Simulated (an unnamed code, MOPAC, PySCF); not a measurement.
Pair of molecules: H2O (SMILES O) (first 3 atoms) with CHF3 (SMILES FC(F)F); geometry from B3LYP-D3(BJ)/def2-TZVP, rigid monomers moved along the line of their centres of mass till O1···H8 is 3.06 Å.
(charge 0, multiplicity 1):
```xyz
8

O      0.20833    -0.05705     0.03326
H      0.33080     0.77345    -0.43858
H      0.69397    -0.71782    -0.47160
F      0.62574     1.13476     4.54162
C      0.23423    -0.09558     4.16408
F     -0.88900    -0.39922     4.83601
F      1.18954    -0.96711     4.53438
H      0.07401    -0.13448     3.08756
```

Interaction energies are E(AB) − E(A) − E(B) at the monomers' geometry in the complex; basis-set methods are counterpoise corrected. Rows marked so take none.

Correlated levels freeze the cores. CBS: X⁻³ extrapolation of the correlation energy, Hartree–Fock from the larger set. Rows in 3-21G, 6-311+G**, 6-31G* carry no dispersion term and start afresh at each structure (6-31G* with six Cartesian d functions). The state that AM1, PM3, PM6, PM7 reach isn't checked; PM7 holds dispersion and hydrogen-bond terms.

Programs: unnamed code (Gaussian basis) for Hartree–Fock, density functionals and correlated methods; MOPAC for AM1, PM3, PM6, PM7 (differences of heats of formation); PySCF for 3-21G rows, 6-311+G** rows, 6-31G* rows, the dispersion terms.

Other levels give for the interaction energy: PBE/def2-TZVPPD -7.9; B3LYP/def2-TZVPPD -7.5; B3LYP-D3(BJ)/def2-TZVPPD -8.6; wB97M-V/def2-TZVPPD -8.7; MP2/CBS(aug-cc-pVDZ, aug-cc-pVTZ) + ΔCCSD(T)/aug-cc-pVDZ -8.9 kJ/mol.

Problem. What do these common cheap choices give for the same quantity: AM1, PM3, PM6, PM7, HF/6-31G* (no counterpoise), B3LYP/3-21G (no counterpoise), B3LYP/6-311+G** (no counterpoise), M06-2X/6-31G* (no counterpoise)?

Solution. AM1 -6.1; PM3 -5.4; PM6 -6.6; PM7 -8.1; HF/6-31G* (no counterpoise) -11.3; B3LYP/3-21G (no counterpoise) -14.4; B3LYP/6-311+G** (no counterpoise) -9.8; M06-2X/6-31G* (no counterpoise) -11.3 kJ/mol. They span -14.4 to -5.4 kJ/mol.

The unnamed code is a program for electronic structure.
